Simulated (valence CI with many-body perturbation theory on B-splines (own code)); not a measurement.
## E1 line list for Rf⁹¹⁺

Method: configuration interaction combined with many-body perturbation theory (CI+MBPT): three valence electrons over a frozen Dirac-Fock core [Ne], a basis of 11 s, 11 p, 9 d, 7 f, 5 g, 2 h, 1 i functions for each j, with the one-electron correlation potential Σ1, the two-electron term Σ2, the three-electron term Σ3, Breit, model QED; selected CI, second order for the rest (own B-spline code, finite nucleus).

No measured spectrum was set against this ion. As an estimate, large intervals hold to a few tenths of a per cent, small ones and those within an open d or f shell to about a per cent.

Lines 151 to 200 of 278 in falling wavelength, among levels below 5561.9 eV, chosen from the strongest by gf and those to the six lowest levels. Wavelengths and rates use the calculated energies. Electric multipoles are in the length gauge, E1 and E2 with the static RPA response of the core. Weak lines are less certain than strong ones. Lines between different terms over intervals too small for the method are left out, as are lines whose strength nearly cancels. The highest levels of a list are the least certain.

Levels are named by their leading jj configuration (3d3/2^4 stands for four electrons in 3d with j = 3/2), which in mixed levels can hold well under half, so a name can repeat and another be missing. Letters in brackets count levels of one name in rising energy.

```tsv
λ vac (nm)	Upper	Lower	A (s⁻¹)	S (a.u.) with core polarisation	S without
0.5335	(3s 3p3/2 3d3/2) J=1/2 [b]	(3s^2 3d3/2) J=3/2	1.01e+14	1.52e-02	1.53e-02
0.5332	(3s 3p3/2 3d3/2) J=5/2 [a]	(3s 3p1/2 3p3/2) J=3/2 [a]	8.76e+12	3.93e-03	3.98e-03
0.5330	(3s 3p3/2^2) J=1/2	(3s^2 3p3/2) J=3/2	5.99e+13	8.96e-03	9.05e-03
0.5329	(3s 3p1/2 3p3/2) J=1/2	(3s^2 3p1/2) J=1/2	8.18e+13	1.22e-02	1.24e-02
0.5329	(3s 3p3/2 3d3/2) J=5/2 [b]	(3s 3p1/2 3p3/2) J=3/2 [b]	2.02e+13	9.04e-03	9.14e-03
0.5328	(3s 3d3/2^2) J=5/2	(3s 3p1/2 3d3/2) J=3/2 [b]	1.14e+14	5.11e-02	5.17e-02
0.5327	(3s 3d3/2 3d5/2) J=5/2 [a]	(3s 3p1/2 3d5/2) J=7/2	5.05e+12	2.26e-03	2.29e-03
0.5323	(3p1/2 3p3/2 3d3/2) J=3/2 [a]	(3s 3p1/2 3d3/2) J=3/2 [a]	2.97e+13	8.85e-03	8.94e-03
0.5323	(3p1/2 3p3/2 3d3/2) J=3/2 [b]	(3s 3p1/2 3d3/2) J=1/2	6.46e+13	1.92e-02	1.95e-02
0.5323	(3p1/2 3p3/2 3d5/2) J=7/2 [b]	(3s 3p1/2 3d5/2) J=5/2 [a]	2.30e+13	1.37e-02	1.39e-02
0.5320	(3s 3p3/2 3d5/2) J=3/2 [b]	(3s^2 3d5/2) J=5/2	7.54e+13	2.24e-02	2.26e-02
0.5316	(3s 3p3/2 3d3/2) J=3/2 [a]	(3s 3p1/2 3p3/2) J=5/2	8.04e+11	2.38e-04	2.42e-04
0.5314	(3s 3p3/2 3d5/2) J=5/2 [b]	(3s^2 3d5/2) J=5/2	7.02e+13	3.12e-02	3.15e-02
0.5313	(3s 3d3/2^2) J=3/2	(3p1/2^2 3p3/2) J=3/2	2.41e+13	7.14e-03	7.22e-03
0.5311	(3p1/2 3p3/2 3d3/2) J=1/2 [a]	(3s 3p1/2 3d3/2) J=3/2 [a]	5.56e+13	8.23e-03	8.31e-03
0.5305	(3s 3p3/2^2) J=3/2	(3s^2 3p3/2) J=3/2	1.22e+14	3.58e-02	3.62e-02
0.5301	(3s 3p3/2 3d3/2) J=7/2	(3s 3p1/2 3p3/2) J=5/2	4.48e+13	2.63e-02	2.67e-02
0.5299	(3p1/2 3p3/2 3d3/2) J=5/2 [b]	(3p1/2^2 3p3/2) J=3/2	2.03e+13	8.96e-03	9.07e-03
0.5298	(3s 3d3/2 3d5/2) J=7/2 [a]	(3s 3p1/2 3d5/2) J=7/2	4.14e+13	2.43e-02	2.46e-02
0.5295	(3p1/2 3p3/2 3d5/2) J=5/2 [b]	(3s 3p1/2 3d5/2) J=5/2 [a]	1.36e+13	5.98e-03	6.04e-03
0.5293	(3s 3p3/2 3d3/2) J=3/2 [b]	(3s 3p1/2 3p3/2) J=1/2	4.56e+13	1.34e-02	1.35e-02
0.5292	(3p1/2 3p3/2^2) J=3/2	(3s 3p1/2 3p3/2) J=3/2 [a]	6.79e+12	1.99e-03	2.01e-03
0.5291	(3p1/2 3p3/2 3d3/2) J=5/2 [b]	(3s 3p1/2 3d3/2) J=5/2	2.79e+13	1.23e-02	1.24e-02
0.5284	(3p1/2 3p3/2 3d3/2) J=1/2 [b]	(3p1/2^2 3p3/2) J=3/2	4.03e+13	5.87e-03	5.94e-03
0.5280	(3s 3p3/2 3d3/2) J=5/2 [b]	(3s 3p1/2 3p3/2) J=5/2	5.95e+13	2.59e-02	2.62e-02
0.5276	(3s 3p1/2 3d3/2) J=1/2	(3s 3p1/2^2) J=1/2	6.17e+13	8.95e-03	9.06e-03
0.5272	(3s 3d3/2 3d5/2) J=5/2 [b]	(3s 3p1/2 3d5/2) J=3/2	3.29e+13	1.43e-02	1.45e-02
0.5270	(3s 3d3/2 3d5/2) J=5/2 [a]	(3s 3p1/2 3d5/2) J=5/2 [a]	4.56e+13	1.98e-02	2.00e-02
0.5269	(3p1/2 3d3/2^2) J=1/2	(3p1/2^2 3d3/2) J=3/2	4.73e+13	6.83e-03	6.91e-03
0.5267	(3s 3d3/2^2) J=1/2	(3s 3p1/2 3d3/2) J=3/2 [b]	8.16e+13	1.18e-02	1.19e-02
0.5265	(3s 3d3/2 3d5/2) J=7/2 [b]	(3s 3p1/2 3d5/2) J=5/2 [b]	6.59e+13	3.80e-02	3.84e-02
0.5264	(3p1/2 3d3/2^2) J=3/2	(3p1/2^2 3d3/2) J=3/2	9.27e+13	2.67e-02	2.70e-02
0.5263	(3s 3d3/2 3d5/2) J=5/2 [b]	(3s 3p1/2 3d5/2) J=5/2 [b]	4.71e+13	2.04e-02	2.06e-02
0.5259	(3s 3p3/2 3d3/2) J=1/2 [a]	(3s 3p1/2 3p3/2) J=3/2 [a]	4.66e+13	6.69e-03	6.77e-03
0.5253	(3s 3d3/2 3d5/2) J=9/2	(3s 3p1/2 3d5/2) J=7/2	8.42e+13	6.02e-02	6.09e-02
0.5250	(3s 3p3/2 3d3/2) J=3/2 [a]	(3s 3p1/2 3p3/2) J=3/2 [a]	8.96e+13	2.56e-02	2.59e-02
0.5247	(3p1/2 3p3/2 3d5/2) J=3/2 [b]	(3s 3p1/2 3d5/2) J=5/2 [a]	2.50e+13	7.13e-03	7.21e-03
0.5246	(3s 3d3/2 3d5/2) J=3/2 [a]	(3s 3p1/2 3d5/2) J=5/2 [a]	3.15e+13	8.97e-03	9.08e-03
0.5244	(3s 3d3/2 3d5/2) J=3/2 [b]	(3s 3p1/2 3d5/2) J=3/2	5.84e+13	1.66e-02	1.68e-02
0.5242	(3s 3d3/2 3d5/2) J=7/2 [a]	(3s 3p1/2 3d5/2) J=5/2 [a]	1.42e+13	8.07e-03	8.16e-03
0.5236	(3s 3p3/2 3d3/2) J=3/2 [b]	(3s 3p1/2 3p3/2) J=3/2 [b]	6.80e+13	1.93e-02	1.95e-02
0.5235	(3s 3d3/2 3d5/2) J=3/2 [b]	(3s 3p1/2 3d5/2) J=5/2 [b]	3.54e+13	1.00e-02	1.01e-02
0.5234	(3s 3d3/2^2) J=3/2	(3s 3p1/2 3d3/2) J=3/2 [a]	5.84e+13	1.65e-02	1.67e-02
0.5229	(3s 3d3/2 3d5/2) J=7/2 [b]	(3s 3p1/2 3d5/2) J=7/2	1.36e+13	7.68e-03	7.76e-03
0.5228	(3p1/2 3p3/2 3d3/2) J=3/2 [b]	(3p1/2^2 3p3/2) J=3/2	5.90e+13	1.66e-02	1.68e-02
0.5227	(3s 3d3/2 3d5/2) J=5/2 [b]	(3s 3p1/2 3d5/2) J=7/2	5.44e+12	2.30e-03	2.33e-03
0.5226	(3p1/2 3p3/2^2) J=1/2	(3s 3p1/2 3p3/2) J=3/2 [a]	3.36e+08	4.73e-08	4.27e-08
0.5224	(3s 3p1/2 3d3/2) J=3/2 [b]	(3s 3p1/2^2) J=1/2	1.17e+14	3.28e-02	3.32e-02
0.5224	(3s 3p3/2 3d3/2) J=1/2 [b]	(3s 3p1/2 3p3/2) J=1/2	7.60e+13	1.07e-02	1.08e-02
0.5220	(3p1/2 3p3/2 3d3/2) J=5/2 [b]	(3s 3p1/2 3d3/2) J=3/2 [a]	1.92e+12	8.11e-04	8.19e-04
```

The calculation behind this took 98 s of wall time on one thread of Arm Neoverse V1. The host was shared with other jobs.
